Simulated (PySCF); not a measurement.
# Relativistic effects on the NMR shieldings of SMILES [H][Pt]([H])(<-[C-]#[N+]C)<-[C-]#[N+]C, C4H8N2Pt

Geometry:
```
atom   x (Å)   y (Å)   z (Å)
 Pt1   1.206   1.228  -0.016
  H2   2.809   1.379  -0.041
  H3   1.322   2.833  -0.039
  C4  -0.762   1.425   0.004
  N5  -1.913   1.635   0.009
  C6  -3.277   1.961   0.014
  H7  -3.408   3.054  -0.011
  H8  -3.760   1.570   0.922
  H9  -3.777   1.527  -0.865
 C10   1.443  -0.736   0.003
 N11   1.678  -1.882   0.008
 C12   2.030  -3.241   0.013
 H13   3.122  -3.351  -0.065
 H14   1.561  -3.759  -0.837
 H15   1.693  -3.719   0.945
```

[PySCF integrals, density fitting: GIAO shieldings; PBE0/pcSseg-1 (x2c-TZVPall-2c with s functions decontracted on Pt), no solvent, Gaussian nuclear model, PBE0-D3(BJ)/def2-SVP geometry]

Equivalent atoms are averaged.

Isotropic shieldings, SFX2C-1e:
| atoms | σ (ppm) |
| --- | --- |
| Pt1 | 3871 |
| N5/N11 | 96.3 |
| C4/C10 | 20.8 |
| C6/C12 | 157.5 |
| H2/H3 | 33.05 |
| H7/H8/H9/H13/H14/H15 | 27.99 |

Q: What does spin–orbit coupling add to each value?

A: 
| atoms | place against the nearest atom past Zn | spin change | σ, full (ppm) |
| --- | --- | --- | --- |
| Pt1 | itself | +4406 | 8277 |
| N5/N11 | 2 bonds away | -5.6 | 90.7 |
| C4/C10 | bonded | +1.9 | 22.7 |
| C6/C12 | 3 bonds away | -0.1 | 157.4 |
| H2/H3 | bonded | +1.64 | 34.69 |
| H7/H8/H9/H13/H14/H15 | 4 bonds away | +0.19 | 28.18 |

Spin change: spin–orbit X2C less spin-free X2C; at a heavy nucleus it also holds the spin-dependent field terms, which shield all compounds of the element alike (a few ppm at F already). Among H and C the largest spin change is at C4/C10 (bonded): shielded by 1.9 ppm, so its chemical shift falls against a spin-free estimate.

Q: How much does spin–orbit coupling lower the total energy, and what happens to the HOMO–LUMO gap?

A: With screened-nuclear spin–orbit coupling the energy falls by 468.2 eV, nearly all of it in the cores of the heavy atoms; the gap goes from 5.47 to 5.26 eV.

Run times: of two timed runs behind this (inputs of 15 atoms), the shorter needed 1.8 min of wall time and the longer 7.1 min, on one thread of Arm Neoverse V2. The hosts were shared with other jobs.
